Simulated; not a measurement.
Reaction (ligand exchange at a Zn–C bond): `[CH3][Zn][CH2]F` + HBr → `[CH3][Zn][Br]` + `CF`

Program: an electronic-structure code. Geometries: PBE0-D4/def2-TZVP. ΔE: electronic, gas phase. CCSD(T)/CBS adds triple-zeta CCSD(T) − MP2 to the extrapolated MP2 energy (def2 sets, frozen cores). This one scheme is used for every species. Functionals use def2-TZVPP. B3LYP here is the variant with VWN-RPA as its local correlation; programs differ in this. For Br outer-core shells are correlated without core-valence functions, which leaves a few kJ/mol of doubt a bond. Scalar relativity is left out up to krypton. Each species was taken in one conformer, which may not be the lowest.

Is it downhill or uphill in electronic energy at CCSD(T)/CBS, and by how much? (Best estimate.)

Computed: Downhill: ΔE = -202.7 kJ/mol.

What do these levels give: PBE0-D4, B3LYP-D4, PBE, CCSD/def2-TZVPP, SCS-MP2/def2-QZVPP, MP2/CBS(def2)? (Estimate.)

Computed: PBE0-D4 -198.2, B3LYP-D4 -195.4, PBE -184.2, CCSD/def2-TZVPP -200.4, SCS-MP2/def2-QZVPP -204.0, MP2/CBS(def2) -205.5 kJ/mol.

Largest T1 diagnostic among the species: 0.013.

In def2-TZVPP, CCSD(T) changes the Hartree–Fock value by +43.3 kJ/mol (the triples alone add +4.7 kJ/mol) and MP2 changes it by +40.5 kJ/mol. From PBE to PBE0 (25 % exact exchange), in def2-TZVPP and without D4, ΔE moves by −14.5 kJ/mol.

Wall times of runs on species here (2 to 9 atoms): PBE0-D4/def2-TZVPP single point (4 runs), 0.5 to 1.9 s each on 2 to 4 threads; CCSD(T)/def2-QZVPP single point (2 runs), 6.5 to 16 s each on 2 threads. They ran on various AMD EPYC, Arm Neoverse and Intel Xeon processors (where recorded). Some hosts were shared, so the times are rough. The program was a development build.
